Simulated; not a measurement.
Computed order of ionisation of oganesson. At each step one electron was removed from each of the four highest sub-shells of the ion before, moves of one valence electron (up to charge 6) and the configuration listed by NIST were tried, and the lowest configuration was kept. Method: scalar-relativistic Kohn-Sham, LDA (Slater exchange, Perdew-Wang correlation), spin-polarised, spherical densities, finite nucleus; Fermi nuclear charge, rms radius of each element as measured or else 0.836 A^(1/3) + 0.57 fm; computed with a radial shooting solver on a logarithmic mesh with Libxc functionals. Open shells are filled with parallel spins first.

| species | lowest configuration found | margin to the next tried (eV) | IE (eV) |
|---|---|---|---|
| Og | [Rn] 5f14 6d10 7s2 7p6 | - | 10.935 |
| Og+ | [Rn] 5f14 6d10 7s2 7p5 | 21.794 | 18.639 |
| Og2+ | [Rn] 5f14 6d10 7s2 7p4 | 22.767 | 26.835 |
| Og3+ | [Rn] 5f14 6d10 7s2 7p3 | 23.893 | 37.577 |
| Og4+ | [Rn] 5f14 6d10 7s2 7p2 | 22.936 | 46.965 |
| Og5+ | [Rn] 5f14 6d10 7s2 7p1 | 24.501 | 56.557 |
| Og6+ | [Rn] 5f14 6d10 7s2 | 26.313 | 94.671 |
| Og7+ | [Rn] 5f14 6d10 7s1 | 12.769 | 108.51 |
| Og8+ | [Rn] 5f14 6d10 | 13.450 | 137.38 |
| Og9+ | [Rn] 5f14 6d9 | 79.543 | 154.74 |
| Og10+ | [Rn] 5f14 6d8 | 80.869 | 172.46 |
| Og11+ | [Rn] 5f14 6d7 | 82.238 | 190.50 |
| Og12+ | [Rn] 5f14 6d6 | 83.656 | 208.80 |
| Og13+ | [Rn] 5f14 6d5 | 85.140 | 232.29 |

Open shells are spherical and high-spin; term and fine-structure splittings are not resolved. Spin-orbit splitting is averaged out at the scalar-relativistic level.

Run times: 15 timed runs behind this needed 0.35 to 5.5 s of wall time each (median 0.4 s), on one thread (processor not recorded).
